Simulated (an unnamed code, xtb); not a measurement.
# Relative energy of two isomers of C4H9NSi2

Structure X: `N#C[C@H]1CC[SiH2][SiH2]1`, a singlet. Structure Y: `C#C[Si@@H]1N[SiH2][C@H]1C`, a singlet. Both are isolated molecules in the gas phase, relaxed with r2SCAN-D4/def2-SVP; the shapes shown needn't be the lowest conformers.

X (Å):

```csv
atom,x (Å),y (Å),z (Å)
C,-1.8969,-0.1851,2.0588
C,-0.7221,0.0830,1.2537
C,-1.0618,0.5362,-0.1921
C,0.2190,0.8190,-0.9935
N,-2.8473,-0.3705,2.7068
Si,1.3221,2.0462,-0.0282
Si,0.4501,1.4087,2.0561
H,-0.1273,-0.8501,1.2015
H,-1.6910,1.4436,-0.1416
H,-1.6750,-0.2374,-0.6859
H,-0.0242,1.1886,-2.0031
H,0.7875,-0.1190,-1.1310
H,2.7811,1.8086,-0.2403
H,1.0006,3.4655,-0.3704
H,1.3648,0.7675,3.0447
H,-0.3715,2.4566,2.7301
```

Y (Å):

```yaml
atoms:
  - { symbol: C, position_ang: [-1.8353, -0.0741, 3.6728] }
  - { symbol: C, position_ang: [-1.4128, 0.5449, 2.7071] }
  - { symbol: C, position_ang: [0.6215, 0.5621, 0.2803] }
  - { symbol: C, position_ang: [1.9911, 1.2355, 0.1466] }
  - { symbol: N, position_ang: [-1.7696, 1.3812, -0.1642] }
  - { symbol: Si, position_ang: [-0.7522, 1.4540, 1.2521] }
  - { symbol: Si, position_ang: [-0.5871, 0.6008, -1.1969] }
  - { symbol: H, position_ang: [-2.2090, -0.6205, 4.5210] }
  - { symbol: H, position_ang: [-0.4002, 2.8270, 1.7267] }
  - { symbol: H, position_ang: [-2.7296, 1.6673, -0.3217] }
  - { symbol: H, position_ang: [-0.1059, 1.4281, -2.3507] }
  - { symbol: H, position_ang: [-1.0122, -0.7268, -1.7455] }
  - { symbol: H, position_ang: [0.7291, -0.4717, 0.6573] }
  - { symbol: H, position_ang: [2.6442, 0.6951, -0.5586] }
  - { symbol: H, position_ang: [1.9036, 2.2709, -0.2222] }
  - { symbol: H, position_ang: [2.5209, 1.2785, 1.1127] }
```

Quicker runs give these differences E(Y) − E(X): GFN2-xTB +8.2 kcal/mol; HF/STO-3G +35.9 kcal/mol (at GFN2-xTB geometries); r2SCAN-D4/def2-SVP//GFN2-xTB +3.3 kcal/mol.

Q: Estimate E(Y) − E(X) at the level CCSD(T)/def2-SVP + ΔMP2/def2-TZVPP.

A: Not settled: CCSD(T)/def2-SVP + ΔMP2/def2-TZVPP gives E(Y) − E(X) = −7.5 kcal/mol, but this leans on the basis-set step: CCSD(T) alone gives +4.3 kcal/mol.

Level by level:

| level | geometry | E(Y) − E(X) (kcal/mol) | departure from the last row (kcal/mol) | job, with rough time for the two |
| --- | --- | --- | --- | --- |
| GFN2-xTB | GFN2-xTB | +8.2 | +15.7 | optimisation |
| HF/STO-3G | GFN2-xTB | +35.9 | +43.4 | single point, 1 s |
| r2SCAN-D4/def2-SVP//GFN2-xTB | GFN2-xTB | +3.3 | +10.7 | single point, 6.1 s |
| r2SCAN-D4/def2-SVP | r2SCAN-D4/def2-SVP | +1.2 | +8.6 | optimisation, 69 s |
| HF/def2-SVP | r2SCAN-D4/def2-SVP | −2.3 | +5.2 | part of the CCSD(T) run |
| MP2/def2-SVP | r2SCAN-D4/def2-SVP | +2.1 | +9.5 | part of the CCSD(T) run |
| CCSD(T)/def2-SVP | r2SCAN-D4/def2-SVP | +4.3 | +11.8 | single point |
| CCSD(T)/def2-SVP + ΔMP2/def2-TZVPP | r2SCAN-D4/def2-SVP | −7.5 |  | single point, 2.6 min |

As drawn, Y has 1 C≡C, 1 C–Si, 2 N–Si, 1 N–H in place of 1 C≡N, 2 C–C, 1 Si–Si, 1 Si–H. Structure X has a 5-membered ring, Y a 4-membered ring.

GFN2-xTB, HF/STO-3G, r2SCAN-D4/def2-SVP//GFN2-xTB, r2SCAN-D4/def2-SVP, MP2/def2-SVP, CCSD(T)/def2-SVP put the two in the other order. The largest departure from CCSD(T)/def2-SVP + ΔMP2/def2-TZVPP is that of HF/STO-3G, 43.4 kcal/mol. The last row adds to CCSD(T) the change of the MP2 difference between the two basis sets, here −11.8 kcal/mol, a large step that makes the value less sure.

With thermal terms from frequencies at re-optimised GFN2-xTB minima (ideal gas, soft modes damped towards free rotors, one conformer each, 298.15 K, 1 atm): the zero-point term adds −0.2 kcal/mol; ΔH is −7.0 and ΔG −8.4 kcal/mol.

The correlated steps freeze 15 core orbitals. Codes used: unnamed code, xtb 6.7.1; the last row on 2 threads of Intel(R) Xeon(R) Processor @ 2.70GHz on a shared host.
